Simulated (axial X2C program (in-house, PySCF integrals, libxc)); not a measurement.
## Potential curves of HAt⁺, scalar-relativistic

Calculated with an axial X2C code built on PySCF integrals. Spin-free means the one-electron spin-free X2C Hamiltonian. Basis: At dyall-cv3z [12s14p10d5f1g], H dyall-v3z [6s2p1d] (cores contracted in-house); Gaussian nuclei, density fitting, unrestricted open shells. Masses: At 209.987 u, H 1.008 u.

State: M_S = 1/2, Λ = 1 (beyond evenly filled blocks: π+α, π+β, π-α). Energies in eV from the fragments at the same level (At+ + H). Fits are polynomials in 1 − R0/R over 0.85 to 1.23 times the lowest point R0.

```tsv
R (Å)	B3LYP	HF
1.5199	-2.6439	-1.3428
1.5898	-2.9177	-1.5949
1.6422	-3.0313	-1.6898
1.6946	-3.0836	-1.7213
1.7470	-3.0867	-1.7023
1.8081	-3.0415	-1.6301
1.8693	-2.9558	-1.5171
1.9479	-2.8027	-1.3317
2.0440	-2.5720	-1.0832
2.1838	-2.1931	-0.7708
```

Occupations by symmetry block were frozen at the best pattern of an incomplete PBE0 search. De is counted from the lowest determinant-based energies of the atoms at the same level, without counterpoise correction. The functionals have no current-density term, which raises determinants with orbital currents, atoms included. The determinant is spin-polarised beyond a pure state at some levels (its spin-free form has ⟨S²⟩ too high), which makes Re and μ there less reliable. Spin–orbit coupling changes these values markedly for this molecule (Re by over 0.02 Å or De by over 0.25 eV), so the spin-free numbers are a model. Spin-free De lacks the spin–orbit lowering of the heavy p-block atom, a tenth of an eV or more for 4p and 5p, up to an eV for 6p and one to two eV for 7p atoms, less what an open-shell molecule gains itself.

Q: Fit the B3LYP curve near its minimum: give the equilibrium distance, the harmonic wavenumber and the well depth.

A: At B3LYP, spin-free: Re = 1.724 Å, ωe ≈ 2060 cm⁻¹, De = 3.09 eV to At+ + H; Be follows as 5.65 cm⁻¹.

Q: What are Re, ωe and De at the HF level?

A: At HF, spin-free: Re = 1.699 Å, ωe ≈ 2200 cm⁻¹, De = 1.72 eV to At+ + H; Be follows as 5.82 cm⁻¹.

Time and hardware: of two timed runs behind this (inputs of 2 atoms), the shorter took 2.7 s of wall time and the longer 3.8 s, on one thread of Arm Neoverse V1. The hosts were shared with other jobs, which can slow a run.
